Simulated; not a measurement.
Ionisation ladder of berkelium, from Bk LXVII to Bk LXXXVIII. Each ion is in the ground configuration listed by NIST, and IE = E(next ion) - E(this ion). Method: non-relativistic Kohn-Sham, TPSS, spin-polarised, spherical densities, point nucleus; open shells are filled with parallel spins first (spin-orbit coupling, left out, can overturn this in heavy ions); meta-GGA in the generalised Kohn-Sham scheme; relativity is left out, which matters for an element this heavy; computed with a radial shooting solver on a logarithmic mesh with Libxc functionals.

species,configuration,E (hartree),"IE, Delta-SCF (eV)",-e(HOMO) (eV),HOMO,<r> HOMO (bohr),"IE, NIST (eV)",kind,error (eV)
Bk LXVII,[Ar] 3d10 4s2 4p1,-25264.0921,4500.2,4463.9,4p up,0.293,5040,theory,-539.8
Bk LXVIII,[Ar] 3d10 4s2,-25098.7132,4695.3,4661.0,4s,0.298,5270,theory,-574.7
Bk LXIX,[Ar] 3d10 4s1,-24926.1644,4776.2,4741.7,4s up,0.297,5360,theory,-583.8
Bk LXX,[Ar] 3d10,-24750.6416,8522.9,8435.1,3d,0.128,8500,theory,+22.9
Bk LXXI,[Ar] 3d9,-24437.4292,8699.2,8611.0,3d down,0.127,8670,theory,+29.2
Bk LXXII,[Ar] 3d8,-24117.7382,8876.2,8787.6,3d down,0.127,8850,theory,+26.2
Bk LXXIII,[Ar] 3d7,-23791.5429,9053.8,8964.9,3d down,0.126,9050,theory,+3.8
Bk LXXIV,[Ar] 3d6,-23458.8233,9231.5,9142.6,3d down,0.125,9240,theory,-8.5
Bk LXXV,[Ar] 3d5,-23119.5704,9464.3,9372.6,3d up,0.124,9420,theory,+44.3
Bk LXXVI,[Ar] 3d4,-22771.7646,9648.1,9556.1,3d up,0.124,9880,theory,-231.9
Bk LXXVII,[Ar] 3d3,-22417.2028,9832.6,9740.3,3d up,0.123,10070,theory,-237.4
Bk LXXVIII,[Ar] 3d2,-22055.8613,10017.6,9925.0,3d up,0.123,10280,theory,-262.4
Bk LXXIX,[Ar] 3d1,-21687.7221,10202.7,10110.2,3d up,0.122,10480,theory,-277.3
Bk LXXX,[Ar],-21312.7782,10710.3,10632.0,3p,0.142,11020,theory,-309.7
Bk LXXXI,[Ne] 3s2 3p5,-20919.1814,10865.7,10788.3,3p down,0.142,11190,theory,-324.3
Bk LXXXII,[Ne] 3s2 3p4,-20519.8754,11017.7,10942.5,3p down,0.141,11380,theory,-362.3
Bk LXXXIII,[Ne] 3s2 3p3,-20114.9824,11223.7,11144.1,3p up,0.141,11550,theory,-326.3
Bk LXXXIV,[Ne] 3s2 3p2,-19702.5192,11381.5,11303.0,3p up,0.140,13090,theory,-1708.5
Bk LXXXV,[Ne] 3s2 3p1,-19284.2553,11536.0,11459.6,3p up,0.140,13300,theory,-1764.0
Bk LXXXVI,[Ne] 3s2,-18860.3160,11857.3,11793.2,3s,0.148,13720,theory,-1862.7
Bk LXXXVII,[Ne] 3s1,-18424.5680,12020.8,11956.4,3s up,0.148,13910,theory,-1889.2
Bk LXXXVIII,[Ne],-17982.8131,27803,27594,2p,0.0540,28380,theory,-577.4

Reference values: NIST Atomic Spectra Database (exp. = measured, semi-emp. = semi-empirical, theory = theoretical value adopted there). The ionisation energy per charge of the ion left behind rises most, in proportion, at Bk LXXXVIII ([Ne]), from 138.17 to 315.94 eV. Relativity is left out here, which matters for elements this heavy. Open shells are spherical and high-spin; term and fine-structure splittings are not resolved.

Run times: 23 timed runs behind this needed 0.06 to 0.14 s of wall time each (median 0.11 s), on one thread (processor not recorded).
